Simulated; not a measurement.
Reactions of C5H6S (`Cc1ccsc1`).

Isolated molecules relaxed with PBE0-D4/def2-TZVP; ΔE leaves out vibrations. CBS: MP2 limit from def2 TZ/QZ plus the TZ coupled-cluster correction, frozen cores. This one scheme is used for every species, atoms too. Functionals use def2-TZVPP. Open shells (•) are unrestricted, without spin–orbit coupling. Spin–orbit coupling would lower the free atoms: a little for C, S. For Br outer-core shells are correlated without core-valence functions, so the limit isn't a true one: a few kJ/mol of doubt a bond, and 10 to 20 or more in all where bonds break to atoms. Scalar relativity is left out up to krypton. One conformer a species, not always the lowest. Close contacts that the SMILES don't draw, and that count in the energies: O···B 1.76 Å in `BC(C)CO`.

```json
{"reaction": "`Cc1ccsc1` → `[CH2]` (triplet) + thiophene", "CCSD(T)/CBS(def2) (eV)": "4.61"}
{"reaction": "`Cc1ccsc1` + HBr → `Brc1ccsc1` + CH₄", "CCSD(T)/CBS(def2) (eV)": "0.18"}
{"reaction": "`Cc1ccsc1` + `BCCO` → `BC(C)CO` + thiophene", "CCSD(T)/CBS(def2) (eV)": "0.08"}
{"reaction": "`Cc1ccsc1` + HCl → `Clc1ccsc1` + CH₄", "CCSD(T)/CBS(def2) (eV)": "?"}
{"reaction": "`Cc1ccsc1` → `Cc1cccs1`", "CCSD(T)/CBS(def2) (eV)": "?"}
{"reaction": "`Cc1ccsc1` + `O[Si](F)(F)F` → `CO[Si](F)(F)F` + thiophene", "CCSD(T)/CBS(def2) (eV)": "0.69"}
{"reaction": "`Cc1ccsc1` → 5 C• + 6 H• + S•", "CCSD(T)/CBS(def2) (eV)": "54.53"}
{"reaction": "`Cc1ccsc1` → `C#CC(=C)SC`", "CCSD(T)/CBS(def2) (eV)": "2.35"}
```

Q: Fill in the missing values. (Best estimate.)

A: The calculation gave: `Cc1ccsc1` + HCl → `Clc1ccsc1` + CH₄: +0.26 eV; `Cc1ccsc1` → `Cc1cccs1`: 0.00 eV.

Largest T1 diagnostic: 0.013, for `c1ccsc1`.

Wall times of runs on species here (2 to 14 atoms): PBE0-D4/def2-TZVPP single point (14 runs), 0.2 to 4.8 s each; PBE0-D4/def2-TZVP relaxation (14 runs), 0.65 to 51 s each; CCSD(T)/def2-TZVPP single point (14 runs), 0.25 s to 5.7 min each; PBE0-D4/def2-TZVP vibrational analysis (13 runs), 1.5 s to 3.9 min each. They ran on 2 to 4 threads of various AMD EPYC, Arm Neoverse and Intel Xeon processors (where recorded). Some hosts were shared, and the program was a development build.
